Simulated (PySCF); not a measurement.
C5H5F, SMILES C#CCC(F)=C. Atoms are numbered in the order given.

```xyz
11

C      2.4123     0.0172     1.0082
C      1.4678    -0.3530     0.3493
C      0.3275    -0.8001    -0.4444
C     -0.8940     0.0497    -0.2638
C     -2.0897    -0.3471     0.1581
F     -0.6788     1.3225    -0.5997
H      3.2502     0.3489     1.5929
H      0.6081    -0.7851    -1.5133
H      0.0787    -1.8429    -0.1955
H     -2.9144     0.3635     0.2308
H     -2.2564    -1.3870     0.4377
```
Charge 0, spin multiplicity 1.

Geometry optimised at PBE0-D3(BJ)/def2-SVP. The structure was generated by enumeration, and PubChem lists no compound with its InChIKey, so it may never have been made. One conformer was computed; it need not be the lowest.

Computed with PBE/def2-TZVP in PySCF.

Atomic charges (e):

```tsv
atom	meta-Löwdin	Löwdin	Mulliken
C1	-0.21	-0.10	-0.13
C2	-0.03	?	-0.03
C3	-0.23	?	-0.28
C4	0.30	-0.34	0.24
C5	-0.34	-0.21	-0.33
F6	-0.24	?	-0.15
H7	0.17	0.13	0.16
H8	0.15	?	0.14
H9	0.15	?	0.13
H10	0.14	0.13	0.13
H11	0.14	0.14	0.13
```

Q: Complete the blanks. (The exact figures need the calculation; the answer reports its results.)

A: 
- C2, Löwdin: -0.11
- C3, Löwdin: -0.22
- F6, Löwdin: 0.23
- H8, Löwdin: 0.17
- H9, Löwdin: 0.17

Q: Give the Mayer and Wiberg (Löwdin basis) orders of the bonds. (Estimate from the structure and the level; the computed values follow.)

A: 
```json
[
 {"bond": "C1–C2", "Mayer": "2.71", "Wiberg": "2.96"},
 {"bond": "C2–C3", "Mayer": "1.16", "Wiberg": "1.29"},
 {"bond": "C3–C4", "Mayer": "1.03", "Wiberg": "1.17"},
 {"bond": "C4–C5", "Mayer": "1.87", "Wiberg": "2.09"},
 {"bond": "C4–F6", "Mayer": "1.10", "Wiberg": "1.74"},
 {"bond": "C1–H7", "Mayer": "1.00", "Wiberg": "0.92"},
 {"bond": "C3–H8", "Mayer": "0.92", "Wiberg": "0.79"},
 {"bond": "C3–H9", "Mayer": "0.93", "Wiberg": "0.80"},
 {"bond": "C5–H10", "Mayer": "0.95", "Wiberg": "0.88"},
 {"bond": "C5–H11", "Mayer": "0.93", "Wiberg": "0.88"}
]
```
